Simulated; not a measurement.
Input and output for TiMeF3 (CH₃F₃Ti).

```yaml
crystal:
  periodic: [false, false, false]
  atoms:
    - {symbol: Ti, position_ang: [-0.001847, 0.002692, -0.968867]}
    - {symbol: C, position_ang: [0.002120, -0.002943, 1.069936]}
    - {symbol: H, position_ang: [-1.038790, 0.030758, 1.434777]}
    - {symbol: H, position_ang: [0.553706, 0.880755, 1.434038]}
    - {symbol: H, position_ang: [0.493569, -0.923365, 1.429163]}
    - {symbol: F, position_ang: [1.665295, -0.026564, -1.469813]}
    - {symbol: F, position_ang: [-0.810555, 1.463953, -1.460696]}
    - {symbol: F, position_ang: [-0.863478, -1.425295, -1.468537]}
basis:
  gaussian: {orbitals: "6-31G*"}
hamiltonian: {xc: {name: revPBE0}, dispersion: d3bj}
output: {forces: true}
```

```sh
$ dft run in.yaml --threads 4 --pin off --events-out ev --progress --plain --max-ram 3916MiB
```

Shortened log:

```
Functional definition: revPBE0
987 factors; integrals over basis functions are off by at most 8.8e-4 eV
mean field evaluation 1: about -32336.7607 eV, gradient 7.7e1 eV
mean field evaluation 2: about -32142.7339 eV, gradient 3.9e2 eV
mean field evaluation 4: about -32347.9654 eV, gradient 1.4e1 eV
mean field evaluation 8: about -32348.4721 eV, gradient 8.0e-1 eV
mean field evaluation 16: about -32348.4737 eV, gradient 2.8e-4 eV
mean field -32348.47374445 eV, -1188.7844835257 hartree, gradient 4.0e-5 eV, S^2 0.000000; 0 other end points of the search recorded, 0 dependent functions left out
reference -32348.47382326 eV, -1188.7844864216 hartree; 29, 29 occupied and 73, 73 virtual orbitals, 987 factors
Total energy: -32348.76347798 eV, -1188.7951310365 hartree
Atom 0 at    -0.001847     0.002692    -0.968867 Å, force    -0.001484    -0.000052    -0.175741 eV/Å
Atom 1 at     0.002120    -0.002943     1.069936 Å, force     0.000497    -0.000509     0.163017 eV/Å
Atom 2 at    -1.038790     0.030758     1.434777 Å, force     0.214345    -0.007774    -0.019127 eV/Å
Atom 3 at     0.553706     0.880755     1.434038 Å, force    -0.114047    -0.181623    -0.018818 eV/Å
Atom 4 at     0.493569    -0.923365     1.429163 Å, force    -0.100371     0.189652    -0.017880 eV/Å
Atom 5 at     1.665295    -0.026564    -1.469813 Å, force    -0.054382     0.000601     0.022909 eV/Å
Atom 6 at    -0.810555     1.463953    -1.460696 Å, force     0.027207    -0.047651     0.022630 eV/Å
Atom 7 at    -0.863478    -1.425295    -1.468537 Å, force     0.028235     0.047355     0.023011 eV/Å
Dipole moment:     0.000616    -0.000679     0.261034 e Å
```

Run time 1.5 s (4 threads of Arm Neoverse V2 on a shared host).

The 6-31G sets use Cartesian d functions.
